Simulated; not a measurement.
Reaction (cleavage of the Ga–B bond): `C[BH][Ga]([NH2])[OH]` + `CNC` → `C[N](C)[Ga]([NH2])[OH]` + `BC`

Program: an electronic-structure code. Geometries: PBE0-D4/def2-TZVP. ΔE: electronic, gas phase. CCSD(T)/CBS is the MP2 limit (def2-TZVPP, def2-QZVPP) plus CCSD(T) − MP2 in def2-TZVPP, frozen cores. This one scheme is used for every species. Functionals use def2-TZVPP. For Ga outer-core shells are correlated without core-valence functions, which leaves a few kJ/mol of doubt a bond. Scalar relativity is left out up to krypton. Each species was taken in one conformer, which may not be the lowest.

(1) Is it downhill or uphill in electronic energy at CCSD(T)/CBS, and by how much? (An estimate is asked.)

(2) What do these levels give: PBE0-D4, ωB97X-V, ωB97M-V, B2PLYP, PBE, MP2/def2-TZVPP, SCS-MP2/def2-TZVPP, CCSD/def2-TZVPP, CCSD(T)/def2-TZVPP, MP2/def2-QZVPP, SCS-MP2/def2-QZVPP, HF/CBS(def2)? (An estimate is asked.)

Largest T1 diagnostic among the species: 0.013.

Results:

(1) The calculation gave: Downhill: ΔE = -0.40 eV.

(2) Computed: PBE0-D4 -0.31, ωB97X-V -0.38, ωB97M-V -0.36, B2PLYP -0.39, PBE -0.21, MP2/def2-TZVPP -0.52, SCS-MP2/def2-TZVPP -0.51, CCSD/def2-TZVPP -0.44, CCSD(T)/def2-TZVPP -0.45, MP2/def2-QZVPP -0.50, SCS-MP2/def2-QZVPP -0.49, HF/CBS(def2) -0.45 eV.

From PBE to PBE0 (25 % exact exchange), in def2-TZVPP and without D4, ΔE moves by −0.06 eV. The D4 term adds −0.08 eV with B3LYP and −0.04 eV with PBE0; it sums over pairs of atoms, weighted by their polarisabilities, and B3LYP, whose exchange is more repulsive, gets the larger term.

B3LYP here is the variant with VWN-RPA as its local correlation; programs differ in this.

Wall times of runs on species here (7 to 15 atoms): PBE0-D4/def2-TZVPP single point (4 runs), 1.3 to 5.5 s each on 2 threads, plus one NVIDIA H100 GPU for one of the runs; PBE0-D4/def2-TZVP vibrational analysis (3 runs), 38 to 67 s each on 2 threads, plus one NVIDIA H100 GPU for one of the runs. The processor was AMD EPYC 7R13 (where recorded). Some hosts and some GPUs were shared, so the times are rough. The program was a development build.
